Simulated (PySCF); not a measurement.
One of the candidates below gave these computed data.

All candidates are C5H8Si.

* Rotational structure: rotational constants A, B, C: 8.390, 1.684, 1.508 GHz [PBE0-D3(BJ)/def2-SVP]
* Triplet: lowest triplet excitation (Tamm–Dancoff): 5.15 eV [TDA PBE0/def2-SVPD]
* UV, first state: lowest singlet excitation: 6.17 eV (201 nm, f = 0.000) [TDDFT PBE0/def2-SVPD]
* Polarisability: 84.6 au [PBE0/def2-SVPD]
* Valence photoelectron: vertical ionisation energy: 9.49 eV [ΔSCF PBE0/def2-SVPD]
* 13C NMR: chemical shifts (computed TMS as zero) by class: 92.7 (1 C), 75.3 (1 C), 27.1 (1 C), 20.1 (2 C) ppm [GIAO PBE0/pcSseg-1]
* Dipole: 0.42 D [PBE0/def2-SVPD]

The electronic properties come from PySCF, for the isolated species, density fitting. Levels stand in brackets. Geometry: PBE0-D3(BJ)/def2-SVP, one conformer, isolated molecule. NMR values are class means; diastereotopic atoms form classes of their own.

Question: Which candidate is it?
A. `C#CC1C[SiH2]C1`
B. `C[SiH]1C=CC=C1`
C. `C#CCC(=C)[SiH3]`
D. `CC#C[SiH]1CC1`

Answer: A. It is `C#CC1C[SiH2]C1`. Numbering: `[CH:1]#[C:2][CH:3]1[CH2:4][SiH2:5][CH2:6]1`. Its formula, C5H8Si, gives 3 degrees of unsaturation: 1 ring and 2 π bonds in the structure found. 5 carbons fall into 4 classes; from least to most shielded: alkyne carbon [C2] (92.7 ppm), terminal alkyne carbon [C1] (75.3 ppm), propargylic carbon [C3] (27.1 ppm), ring sp3 carbon bound to silicon [C4/C6] (20.1 ppm, 2 C). The first electron is taken from the HOMO, whose largest Löwdin shares are 0.35 on the terminal alkyne carbon, 0.32 on the alkyne carbon and 0.08 on the propargylic carbon. The optimised geometry has point group Cs and is an asymmetric top.

The others, at the same levels:
- `C#CCC(=C)[SiH3]` fails: it has 5 carbon classes against 4; its computed 13C shifts are 148.3 (1 C), 139.7 (1 C), 83.9 (1 C), 78.2 (1 C), 31.7 (1 C) ppm and rotational constant A is 3.933 GHz (against 8.390 GHz).
- `CC#C[SiH]1CC1` fails: its computed 13C shifts are 110.8 (1 C), 81.2 (1 C), 6.0 (1 C), -4.5 (2 C) ppm, rotational constant A is 9.534 GHz (against 8.390 GHz) and smallest rotational constant is 1.158 GHz (against 1.508 GHz).
- `C[SiH]1C=CC=C1` fails: it has 3 carbon classes against 4; its computed 13C shifts are 156.8 (2 C), 137.9 (2 C), -6.6 (1 C) ppm, rotational constant A is 5.370 GHz (against 8.390 GHz) and smallest rotational constant is 1.953 GHz (against 1.508 GHz).

Each candidate is one conformer, not necessarily the lowest. Dipoles, sizes and rotational constants follow the conformer. The torsions of the flexible species, by atom-mapped SMILES:
- `[CH:1]#[C:2][CH2:3][C:4](=[CH2:5])[SiH3:6]`: C2–C3–C4–C5 -130°

Wall times with 14 atoms in the input: PBE0/pcSseg-1 NMR shielding (4 runs), 11 to 26 s each; PBE0-D3(BJ)/def2-SVP geometry optimisation (4 runs), 52 to 72 s each; TDDFT PBE0/def2-SVPD, 91 s. They ran on one thread of various Arm Neoverse processors. The times give a sense of scale, and aren't a controlled comparison. The hosts were shared, so the times are rough.
